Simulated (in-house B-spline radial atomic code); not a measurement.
Successive ionisation energies of protactinium; each step leads to the configuration of the next row (after the last: [Kr] 4d10 4f5/2(6) 4f7/2(5)). Dirac energy differences include first-order Breit, QED and recoil terms. NIST's values go from ground level to ground level; the uncertainty of those that are theory runs from under 0.1 % in few-electron ions to several per cent in heavy many-electron ones. Computed with an all-electron radial atomic-structure program (B-spline basis): Dirac-Hartree-Fock, jj configuration that fills j = l - 1/2 first, finite nuclei.

A number in brackets counts the electrons of a j subshell.

```tsv
ion	configuration	ionisation energy (eV)	tabulated value (eV)	tabulated kind	computed minus tabulated (eV)	highest orbital	largest mean radius (bohr)
Pa18+	[Xe] 4f14 5d3/2(4) 5d5/2(1)	422.0	423	tabulated theory	-1.0	5d5/2	0.82856
Pa19+	[Xe] 4f14 5d3/2(4)	?	?	tabulated theory	?	?	?
Pa20+	[Xe] 4f14 5d3/2(3)	?	?	tabulated theory	?	?	?
Pa21+	[Xe] 4f14 5d3/2(2)	516.9	518	tabulated theory	-1.1	5d3/2	0.78431
Pa22+	[Xe] 4f14 5d3/2(1)	545.9	546	tabulated theory	-0.1	5d3/2	0.77659
Pa23+	[Xe] 4f14	?	?	tabulated theory	?	?	?
Pa24+	[Kr] 4d10 4f14 5s2 5p1/2(2) 5p3/2(3)	705.3	720	tabulated theory	-14.7	5p3/2	0.71979
Pa25+	[Kr] 4d10 4f14 5s2 5p1/2(2) 5p3/2(2)	737.0	760	tabulated theory	-23.0	5p3/2	0.71454
Pa26+	[Kr] 4d10 4f14 5s2 5p1/2(2) 5p3/2(1)	769.1	790	tabulated theory	-20.9	5p3/2	0.70941
Pa27+	[Kr] 4d10 4f14 5s2 5p1/2(2)	864.4	880	tabulated theory	-15.6	5p1/2	0.65243
Pa28+	[Kr] 4d10 4f14 5s2 5p1/2(1)	900.9	920	tabulated theory	-19.1	5p1/2	0.6475
Pa29+	[Kr] 4d10 4f14 5s2	995.1	1020	tabulated theory	-24.9	5s1/2	0.62961
Pa30+	[Kr] 4d10 4f14 5s1	1033.0	1060	tabulated theory	-27.0	5s1/2	0.62543
Pa31+	[Kr] 4d10 4f14	1220.9	1150	tabulated theory	70.9	4f7/2	0.35898
Pa32+	[Kr] 4d10 4f5/2(6) 4f7/2(7)	1282.5	1220	tabulated theory	62.5	4f7/2	0.35672
Pa33+	[Kr] 4d10 4f5/2(6) 4f7/2(6)	1345.1	1300	tabulated theory	45.1	4f7/2	0.35446
```

Question: Fill in the row of Pa19+.

Answer: ionisation energy (eV): 460.0; tabulated value (eV): 460; computed minus tabulated (eV): 0.0; highest orbital: 5d3/2; largest mean radius (bohr): 0.80095.

Question: Fill in the row of Pa20+.

Answer: ionisation energy (eV): 488.2; tabulated value (eV): 488; computed minus tabulated (eV): 0.2; highest orbital: 5d3/2; largest mean radius (bohr): 0.79226.

Question: Fill in the row of Pa23+.

Answer: ionisation energy (eV): 673.8; tabulated value (eV): 690; computed minus tabulated (eV): -16.2; highest orbital: 5p3/2; largest mean radius (bohr): 0.72558.

Run times: 17 timed runs behind this took 0.57 to 1.7 s of wall time each (median 0.93 s), on one thread (processor not recorded).
